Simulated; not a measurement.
Trial structure: Ge2H10Si2 (intended: SMILES [GeH3][SiH2][SiH2][GeH3]), H7 moved onto Ge4.

```xyz
14

Ge     2.2628    -1.0760     0.8964
Si     1.4514     0.9057     0.0241
Si    -0.3583     0.4702    -1.2063
Ge    -1.9287    -0.5941     0.1157
H      3.5332    -0.7895     1.7368
H      1.1768    -1.7198     1.7955
H     -1.9766     0.6286    -0.8519
H      2.4803     1.5333    -0.8179
H      1.0878     1.8113     1.1237
H      0.0125    -0.4065    -2.3267
H     -0.9174     1.7282    -1.7226
H     -2.2891     0.3184     1.3156
H     -3.1998    -0.8835    -0.7225
H     -1.3350    -1.9263     0.6402
```
Charge 0, spin multiplicity 1.

The numbers are results of B3LYP (VWN5)/def2-TZVP, restricted as run, not measurements.

After 64 energy evaluations the energy has fallen by 127.5 kcal/mol and it rearranges, SMILES [SiH3][SiH2][GeH2][GeH3]. Against the start: No longer counted as bonds: Si3–Ge4 (2.31 → 4.90 Å), Ge4–H7 (1.56 → 4.39 Å). Newly counted as bonds: Ge1–Ge4 (4.29 → 2.45 Å). The end point (C1): minimum.

Final geometry:
```xyz
14

Ge     0.5215    -0.3013     1.4604
Si     1.3748     0.6414    -0.5780
Si    -0.2667     1.8042    -1.7942
Ge    -1.1579    -2.0457     1.0989
H      1.6872    -0.9035     2.2763
H     -0.1051     0.8150     2.3248
H     -1.3846     0.8947    -2.1475
H      1.9234    -0.4587    -1.4139
H      2.4939     1.5644    -0.2520
H      0.3047     2.3601    -3.0461
H     -0.8073     2.9222    -0.9822
H     -1.6202    -2.6382     2.4436
H     -2.3883    -1.4712     0.3712
H     -0.5754    -3.1835     0.2390
```

The intended structure (SMILES [GeH3][SiH2][SiH2][GeH3]) lies 3.80 kcal/mol higher at this level. Bonds are judged by distance (1.2 times the sum of covalent radii, 1.32 for bridging hydrogen, 1.5 where pieces are held stiffly; atoms across a flat four-ring of two O, N, S or halogen bridges, and doubly bridged s-block atoms, are not joined).
